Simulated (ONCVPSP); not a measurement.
hydrogen (H) ONCV: all-electron and pseudo phase curves

ONCVPSP 4.0.1 input, shortened (lines: element, Z, core and valence counts, functional; n l f; lmax; l rc ep ncon nbas qcut; lloc lpopt rc5 dvloc0; l nproj debl; icmod fcfact rcfact), PBEsol, scalar-relativistic:

```
  H 1.00    0    1  -116133      upf
    1    0    1.00
    1
    0    1.00    0.00    4    9    6.60
    1    1.00    0.11    4    7    7.10
    4    5    0.90    4.00
    0    1    0.60
    1    1    3.20
    0    0.00    0.00
```

The phase is arctan(r·R′/R) of the radial function R(r), unwrapped; energies in Ha, scanned from -2 to 5 Ha. A pole is an energy at which the radial function vanishes at the test radius. The pseudo phase is shifted by a multiple of π to meet the all-electron one at the reference energy, and phase errors are pseudo minus all-electron; the curves can meet again beyond the range given. Levels narrower than the energy grid can be missing from the lists of poles.

Problem. For each channel, where are the poles, and over which energies does the pseudopotential scatter like the atom?

Solution.

| channel | radius (bohr) | reference energy (Ha) | poles, all-electron | poles, pseudo | unbroken range about the reference energy with phases within 0.05 rad | phase error 1 Ha above the reference energy (rad) |
| --- | --- | --- | --- | --- | --- | --- |
| s | 1.01 | -0.23 | 2.56 | 2.68 | below 4.3 | +0.003 |
| p | 1.01 | 0.11 | none | none | the whole range | +0.000 |

Phases in the p channel:

```json
{"E (Ha)": "-1.98", "all-electron": "0.956", "pseudo": "0.956"}
{"E (Ha)": "-1.80", "all-electron": "0.932", "pseudo": "0.933"}
{"E (Ha)": "-1.62", "all-electron": "0.907", "pseudo": "0.907"}
{"E (Ha)": "-1.44", "all-electron": "0.879", "pseudo": "0.879"}
{"E (Ha)": "-1.26", "all-electron": "0.849", "pseudo": "0.849"}
{"E (Ha)": "-1.08", "all-electron": "0.815", "pseudo": "0.815"}
{"E (Ha)": "-0.90", "all-electron": "0.778", "pseudo": "0.778"}
{"E (Ha)": "-0.72", "all-electron": "0.738", "pseudo": "0.738"}
{"E (Ha)": "-0.54", "all-electron": "0.693", "pseudo": "0.693"}
{"E (Ha)": "-0.36", "all-electron": "0.642", "pseudo": "0.642"}
{"E (Ha)": "-0.18", "all-electron": "0.587", "pseudo": "0.587"}
{"E (Ha)": "0.00", "all-electron": "0.526", "pseudo": "0.526"}
{"E (Ha)": "0.18", "all-electron": "0.458", "pseudo": "0.458"}
{"E (Ha)": "0.36", "all-electron": "0.383", "pseudo": "0.383"}
{"E (Ha)": "0.54", "all-electron": "0.300", "pseudo": "0.300"}
{"E (Ha)": "0.72", "all-electron": "0.211", "pseudo": "0.211"}
{"E (Ha)": "0.90", "all-electron": "0.116", "pseudo": "0.116"}
{"E (Ha)": "1.08", "all-electron": "0.015", "pseudo": "0.015"}
{"E (Ha)": "1.26", "all-electron": "-0.090", "pseudo": "-0.090"}
{"E (Ha)": "1.44", "all-electron": "-0.196", "pseudo": "-0.196"}
{"E (Ha)": "1.62", "all-electron": "-0.302", "pseudo": "-0.301"}
{"E (Ha)": "1.80", "all-electron": "-0.405", "pseudo": "-0.404"}
{"E (Ha)": "1.98", "all-electron": "-0.503", "pseudo": "-0.501"}
{"E (Ha)": "2.16", "all-electron": "-0.594", "pseudo": "-0.593"}
{"E (Ha)": "2.34", "all-electron": "-0.679", "pseudo": "-0.677"}
{"E (Ha)": "2.52", "all-electron": "-0.757", "pseudo": "-0.755"}
{"E (Ha)": "2.70", "all-electron": "-0.828", "pseudo": "-0.826"}
{"E (Ha)": "2.88", "all-electron": "-0.892", "pseudo": "-0.890"}
{"E (Ha)": "3.06", "all-electron": "-0.950", "pseudo": "-0.948"}
{"E (Ha)": "3.24", "all-electron": "-1.003", "pseudo": "-1.000"}
{"E (Ha)": "3.42", "all-electron": "-1.050", "pseudo": "-1.047"}
{"E (Ha)": "3.60", "all-electron": "-1.093", "pseudo": "-1.090"}
{"E (Ha)": "3.78", "all-electron": "-1.132", "pseudo": "-1.129"}
{"E (Ha)": "3.96", "all-electron": "-1.167", "pseudo": "-1.164"}
{"E (Ha)": "4.14", "all-electron": "-1.200", "pseudo": "-1.196"}
{"E (Ha)": "4.32", "all-electron": "-1.229", "pseudo": "-1.226"}
{"E (Ha)": "4.50", "all-electron": "-1.257", "pseudo": "-1.253"}
{"E (Ha)": "4.68", "all-electron": "-1.282", "pseudo": "-1.278"}
{"E (Ha)": "4.86", "all-electron": "-1.305", "pseudo": "-1.301"}
```

Cost: the ONCVPSP run behind this took 1.4 s on one thread (processor not recorded).
